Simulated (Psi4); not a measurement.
H$_{7}$NSi$_{2}$, triplet, at the geometry of the source list (a higher spin typed on purpose: for a closed-shell molecule this is an excited state).

Input for Psi4:
```
memory 2 GB

molecule mol {
0 3
  Si    1.505600   -0.273400    0.362500
  N     0.071300   -0.102000   -0.591400
  Si   -1.522700    0.375800   -0.114700
  H     2.599900   -0.418600   -0.597900
  H     1.628100    0.937900    1.169000
  H     1.449400   -1.450200    1.239200
  H     0.100600   -0.606100   -1.463000
  H    -2.203100   -0.667200    0.663500
  H    -2.247700    0.620600   -1.361900
  H    -1.381400    1.583100    0.694700
}

set basis sto-3g
set reference uhf
set freeze_core true

energy('ccsd')
print_variables()
```

Q: Give the nuclear repulsion energy at the level CCSD/STO-3G (Psi4).

A: 157.2353 Eh

Q: Predict the total energy from CCSD/STO-3G.

A: -1257.795842 Ry

Q: What coupled-cluster correlation energy (without the perturbative part) does CCSD/STO-3G give?

A: -0.1628 Eh

Q: Give the MP2 correlation energy at the level CCSD/STO-3G.

A: -0.1131 Eh

Q: Predict the SCF-reference <S^2> from CCSD/STO-3G.

A: 2.004

These values belong to the state on which the SCF converged, which isn't shown to be the lowest.
